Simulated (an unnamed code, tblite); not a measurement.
Removing and adding an electron: C68H66, a nanocrystal cut from cubic diamond. The state is a singlet with charge 0. Geometry: r2SCAN-D4/def2-SVP. The unnamed code, gas phase; energy differences of separate SCF runs; the oxidised species was run as a doublet alone; the reduced species was run as a doublet alone.

```xyz
134

C     3.526   -1.782    1.067
C     2.966   -0.123    2.816
C     4.352    0.578    0.844
C     0.277   -3.333    1.462
C    -0.295   -1.639    3.248
C     1.133   -0.969    1.282
C    -2.091   -2.476    1.680
C     3.110   -2.031   -2.477
C     2.561   -0.289   -0.721
C     1.704   -2.697   -0.512
C    -0.138   -3.490   -2.132
C    -0.686   -1.817   -0.307
C     0.746   -1.135   -2.305
C    -2.456   -2.651   -1.919
C    -1.061   -1.945   -3.883
C     1.981    1.430    1.091
C     1.384    3.085    2.916
C     0.548    0.729    3.099
C    -1.265   -0.101    1.502
C    -1.864    1.626    3.260
C    -0.411    2.296    1.311
C    -3.622    0.806    1.724
C     3.363    2.104   -0.920
C     1.562    1.276   -2.470
C     1.000    2.943   -0.713
C     0.163    0.574   -0.493
C    -1.656   -0.265   -2.085
C    -2.233    1.446   -0.280
C    -0.767    2.119   -2.256
C    -3.083   -0.964   -0.072
C    -4.039    0.557   -1.821
C    -0.213    0.437   -4.043
C    -2.783    3.161    1.500
C    -1.351    3.810   -0.487
C     1.351   -3.810    0.487
C     2.783   -3.161   -1.500
C     0.213   -0.437    4.043
C     4.039   -0.557    1.821
C     2.233   -1.446    0.280
C     1.656    0.265    2.085
C     3.083    0.964    0.072
C     0.767   -2.119    2.256
C    -1.000   -2.943    0.713
C    -1.562   -1.276    2.470
C    -0.163   -0.574    0.493
C    -3.363   -2.104    0.920
C     3.622   -0.806   -1.724
C     1.864   -1.626   -3.260
C     1.265    0.101   -1.502
C     0.411   -2.296   -1.311
C    -1.384   -3.085   -2.916
C    -1.981   -1.430   -1.091
C    -0.548   -0.728   -3.099
C     1.061    1.945    3.883
C     2.456    2.651    1.920
C     0.686    1.817    0.307
C     0.138    3.490    2.132
C    -0.746    1.135    2.305
C    -2.561    0.289    0.721
C    -3.110    2.031    2.477
C    -1.704    2.697    0.512
C     2.091    2.476   -1.680
C     0.295    1.639   -3.248
C    -0.277    3.333   -1.462
C    -1.133    0.969   -1.282
C    -2.966    0.123   -2.816
C    -3.526    1.782   -1.067
C    -4.352   -0.578   -0.844
H     3.347   -2.591    1.789
H     4.311   -2.156    0.397
H     2.791   -0.943    3.527
H     3.344    0.713    3.421
H     5.148    0.277    0.144
H     4.752    1.453    1.383
H     0.033   -4.145    2.175
H    -0.532   -2.470    3.941
H    -2.308   -3.298    2.390
H     3.887   -2.370   -3.187
H    -0.392   -4.334   -1.476
H     0.622   -3.876   -2.825
H    -2.695   -3.501   -1.265
H    -3.387   -2.425   -2.457
H    -0.309   -2.267   -4.622
H    -1.952   -1.672   -4.471
H     1.753    3.958    3.485
H    -2.139    0.841    3.980
H    -1.520    2.473    3.868
H    -3.885    0.027    2.454
H    -4.561    1.056    1.213
H     4.157    1.805   -1.624
H     3.760    2.982   -0.383
H     2.334    0.980   -3.197
H     1.371    3.836   -0.186
H    -1.656    2.424   -2.830
H    -4.955    0.831   -2.374
H     0.540    0.120   -4.782
H    -1.104    0.715   -4.630
H    -2.442    4.057    2.044
H    -3.689    3.476    0.956
H    -1.007    4.707    0.054
H    -2.254    4.125   -1.035
H     2.254   -4.125    1.035
H     1.007   -4.707   -0.054
H     3.689   -3.476   -0.956
H     2.442   -4.057   -2.044
H     1.104   -0.715    4.630
H    -0.540   -0.120    4.782
H     4.955   -0.831    2.374
H     1.656   -2.424    2.830
H    -1.371   -3.836    0.186
H    -2.334   -0.980    3.197
H    -3.760   -2.982    0.383
H    -4.157   -1.805    1.624
H     4.561   -1.056   -1.213
H     3.885   -0.027   -2.454
H     2.138   -0.841   -3.980
H     1.520   -2.473   -3.868
H    -1.753   -3.958   -3.485
H     1.952    1.672    4.471
H     0.309    2.267    4.622
H     3.387    2.425    2.457
H     2.695    3.501    1.265
H     0.393    4.334    1.476
H    -0.622    3.876    2.825
H    -3.888    2.370    3.187
H     2.308    3.298   -2.390
H     0.532    2.470   -3.941
H    -0.033    4.145   -2.175
H    -2.791    0.943   -3.527
H    -3.344   -0.712   -3.421
H    -3.347    2.591   -1.789
H    -4.311    2.156   -0.397
H    -4.752   -1.453   -1.383
H    -5.148   -0.277   -0.144
```

The xTB rows come from tblite. Single mean-field runs in def2-SVP are fitted with def2-universal-jkfit. HOMO above LUMO, or a gap near zero within one spin, warns that the state may not be the lowest or that an electron is smeared out.

```json
{"level": "GFN2-xTB", "−HOMO (eV)": "9.45", "vertical IE (eV)": "10.88", "−LUMO (eV)": "0.45", "vertical EA (eV)": "-1.00", "HOMO–LUMO gap (eV)": "9.00", "IE − EA (eV)": "11.88", "remarks": "–"}
{"level": "PBE0-D4/def2-SVP", "−HOMO (eV)": "6.00", "vertical IE (eV)": "7.07", "−LUMO (eV)": "-1.28", "vertical EA (eV)": "-2.03", "HOMO–LUMO gap (eV)": "7.28", "IE − EA (eV)": "9.10", "remarks": "HOMO above zero (-1 doublet)"}
```

(1) Estimate the rows for GFN1-xTB, PBE-D4/def2-SVP.

Results:

(1) 
| level | −HOMO (eV) | vertical IE (eV) | −LUMO (eV) | vertical EA (eV) | HOMO–LUMO gap (eV) | IE − EA (eV) | remarks |
| --- | --- | --- | --- | --- | --- | --- | --- |
| GFN1-xTB | 10.74 | 12.17 | 3.31 | 2.00 | 7.43 | 10.17 | – |
| PBE-D4/def2-SVP | 4.89 | 6.48 | -0.40 | -1.45 | 5.30 | 7.93 | HOMO above zero (-1 doublet), gap within one spin near zero (+1 doublet), gap within one spin near zero (-1 doublet) |

   A HOMO above zero means that the electron is unbound at that level or that self-interaction error raises the level; the energy of removing that electron tells which. Raw xTB energy differences between charge states are shifted by several eV; the methods need an empirical correction for them. Sets without diffuse functions give affinities that are too small. A negative affinity means that the extra electron isn't bound; its size then hangs on the basis.

Wall-clock times with 134 atoms in the input: PBE-D4/def2-SVP single point in the unnamed code (3 runs), 11 to 22 s each on one NVIDIA H100 GPU, with 11 threads; PBE0-D4/def2-SVP single point in the unnamed code (3 runs), 21 to 66 s each on one NVIDIA H100 GPU, with 11 threads. They ran on 11 threads of AMD EPYC 7R13, plus one NVIDIA H100 GPU. Each time covers all that its run computed. The hosts were shared, so the times are rough. The unnamed code was a development build.
